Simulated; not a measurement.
Input (r2SCAN/def2-TZVP):

Input:
```yaml
crystal:
  periodic: [false, false, false]
  atoms:
    - {symbol: C, position_ang: [-0.00000000, -0.00000000, -1.28727137]}
    - {symbol: C, position_ang: [0.00000000, 0.00000000, 0.00000000]}
    - {symbol: C, position_ang: [0.00000000, 0.00000000, 1.28727137]}
basis:
  gaussian:
    orbitals: def2-TZVP
hamiltonian:
  xc: {name: r2SCAN}
relax: {f_tol: 0.003, max_steps: 100}
```

End of the output:

```
relax step   1: F+E_penalty+E_count = -3102.31653640 eV  Δ(F+E_penalty+E_count) = +0.000e0 eV  max|allowed force component| = 3.552e-1 eV/Å  Δτ_max = 0.0000 Å  (27 SCF iters, accepted)
these checks for a lower state are left out or cut short: starts, cluster_reference, orbital_swaps, neighbouring_geometries, increment
integrals: 0.02 GiB planned
540 factors; their error is unknown
mean field: 0.19 GiB planned
mean field evaluation 16: about -3102.3245 eV, gradient 7.3e-1 eV
mean field -3102.31832546 eV, -114.0080956339 hartree, gradient 5.7e-6 eV, S^2 0.000000; 0 other end points of the search recorded, 0 dependent functions left out
the calculation of the forces begins
reference -3102.31833384 eV, -114.0080959415 hartree; 9, 9 occupied and 84, 84 virtual orbitals, 540 factors
relax step   2: F+E_penalty+E_count = -3102.31832546 eV  Δ(F+E_penalty+E_count) = -1.789e-3 eV  max|allowed force component| = 7.374e-2 eV/Å  Δτ_max = 0.0042 Å  (32 SCF iters, accepted)
these checks for a lower state are left out or cut short: starts, cluster_reference, orbital_swaps, neighbouring_geometries, increment
integrals: 0.02 GiB planned
540 factors; their error is unknown
mean field: 0.19 GiB planned
mean field -3102.31840742 eV, -114.0080986457 hartree, gradient 2.4e-5 eV, S^2 0.000000; 0 other end points of the search recorded, 0 dependent functions left out
the calculation of the forces begins
reference -3102.31841579 eV, -114.0080989533 hartree; 9, 9 occupied and 84, 84 virtual orbitals, 540 factors
relax step   3: F+E_penalty+E_count = -3102.31840742 eV  Δ(F+E_penalty+E_count) = -8.195e-5 eV  max|allowed force component| = 7.366e-4 eV/Å  Δτ_max = 0.0011 Å  (33 SCF iters, accepted)
integrals: 0.02 GiB planned
540 factors; their error is unknown
mean field: 0.19 GiB planned
mean field evaluation 32: about -3102.3250 eV, gradient 4.2e-1 eV
mean field -3102.31840742 eV, -114.0080986457 hartree, gradient 2.5e-5 eV, S^2 0.000000; 1 other end points of the search recorded, 0 dependent functions left out
the calculation of the forces begins
reference -3102.31841579 eV, -114.0080989533 hartree; 9, 9 occupied and 84, 84 virtual orbitals, 540 factors
Total energy: -3102.31841579 eV, -114.0080989533 hartree
Atom 0 at    -0.000000     0.000000    -1.292555 Å, force    -0.000000    -0.000000    -0.000737 eV/Å
Atom 1 at     0.000000    -0.000000    -0.000000 Å, force     0.000000     0.000000    -0.000000 eV/Å
Atom 2 at    -0.000000    -0.000000     1.292555 Å, force    -0.000000    -0.000000     0.000737 eV/Å
Dipole moment:    -0.000000    -0.000000    -0.000000 e Å
```
